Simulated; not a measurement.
Consider the ligand exchange at a B–N bond: `BN1[SiH2]C1F` + `O[SiH2]S[SiH3]` → `BO[SiH2]S[SiH3]` + `FC1N[SiH2]1`.

Calculated with an electronic-structure code (gas phase, PBE0-D4/def2-TZVP geometries, no zero-point term in ΔE). CCSD(T)/CBS adds triple-zeta CCSD(T) − MP2 to the extrapolated MP2 energy (def2 sets, frozen cores). DFT in def2-TZVPP. B3LYP here is the variant with VWN-RPA as its local correlation; programs differ in this. Each species was taken in one conformer, which may not be the lowest.

Task: Is it downhill or uphill in electronic energy at CCSD(T)/CBS, and by how much? (An estimate is asked.)

Result: Computed: Nearly level: ΔE = -0.5 kcal/mol.

Task: What do these levels give: r2SCAN-D4, B3LYP-D4, ωB97X-V, ωB97M-V, PBE0, B3LYP, MP2/def2-TZVPP, CCSD/def2-TZVPP, CCSD(T)/def2-TZVPP, HF/def2-QZVPP, MP2/CBS(def2), CCSD/CBS(def2)? (Best estimate.)

Result: the program gave: r2SCAN-D4 -0.2, B3LYP-D4 -0.5, ωB97X-V -0.7, ωB97M-V -0.6, PBE0 0.2, B3LYP -0.1, MP2/def2-TZVPP 0.2, CCSD/def2-TZVPP -0.3, CCSD(T)/def2-TZVPP -0.1, HF/def2-QZVPP -1.5, MP2/CBS(def2) -0.2, CCSD/CBS(def2) -0.7 kcal/mol.

Largest T1 diagnostic among the species: 0.014.

In def2-TZVPP, CCSD(T) changes the Hartree–Fock value by +1.1 kcal/mol (the triples alone add +0.2 kcal/mol) and MP2 changes it by +1.4 kcal/mol.

Wall-clock times of runs on species here (8 to 12 atoms): PBE0-D4/def2-TZVPP single point (4 runs), 2.5 to 6 s each; CCSD(T)/def2-TZVPP single point (4 runs), 60 s to 4 min each. They ran on 2 to 4 threads of Arm Neoverse V1 (where recorded). Some hosts were shared, so the times are rough. The program was a development build.
